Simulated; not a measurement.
CH₅CuOS (`C[S][Cu-][OH2+]`), 9 atoms. The species carries charge 0 and has multiplicity 1. For Cu the d shell is correlated and the shells below it are frozen. Scalar relativity is left out up to krypton. All runs use 4 threads of an Arm Neoverse V2 on a shared host. Correlated methods freeze the cores.

How many basis functions does each run have, and how long does it take? RHF-CCSD(T) with 3s3p of Cu, Zn/def2-TZVPP energy; RHF-MP2 with 3s3p of Cu, Zn/def2-QZVPP energy; RKS PBE0-D4/def2-SVP energy; RKS PBE0-D4/def2-TZVP relaxation (6 steps); RKS ωB97M-V/def2-TZVPP energy and forces; RKS PBE0-D4/def2-TZVP frequencies; RHF-CCSD(T) with 3s3p of Cu, Zn/def2-SVP energy; RKS ωB97M-V/def2-SVP energy; RKS PBE0-D4/def2-QZVPP energy; RKS r2SCAN0-D4/def2-TZVPP energy; direct RPA on PBE orbitals with 3s3p of Cu, Zn/def2-TZVPP energy; RKS CAM-B3LYP-D4/def2-TZVPP energy. (An estimate is asked.)

The calculation gave: Other jobs shared the machine, so times are rough.

| level | job | functions | wall time | peak host memory (GiB) |
| --- | --- | --- | --- | --- |
| RKS PBE0-D4/def2-SVP | energy | 102 | 1.2 s | 0.21 |
| RKS CAM-B3LYP-D4/def2-TZVPP | energy | 238 | 3.6 s | 0.7 |
| RHF-CCSD(T) with 3s3p of Cu, Zn/def2-SVP | energy | 102 | 4.4 s | 0.41 |
| RKS r2SCAN0-D4/def2-TZVPP | energy | 238 | 4.8 s | 0.67 |
| RKS ωB97M-V/def2-SVP | energy | 102 | 5.5 s | 0.33 |
| direct RPA on PBE orbitals with 3s3p of Cu, Zn/def2-TZVPP | energy | 238 | 7.5 s | 0.55 |
| RKS PBE0-D4/def2-QZVPP | energy | 434 | 8.5 s | 1.5 |
| RKS ωB97M-V/def2-TZVPP | energy and forces | 238 | 12 s | 0.86 |
| RHF-MP2 with 3s3p of Cu, Zn/def2-QZVPP | energy | 434 | 17 s | 2.2 |
| RKS PBE0-D4/def2-TZVP | relaxation (6 steps) | 174 | 20 s | 0.47 |
| RKS PBE0-D4/def2-TZVP | frequencies | 174 | 120 s | 0.47 |
| RHF-CCSD(T) with 3s3p of Cu, Zn/def2-TZVPP | energy | 238 | 2.2 min | 4.3 |
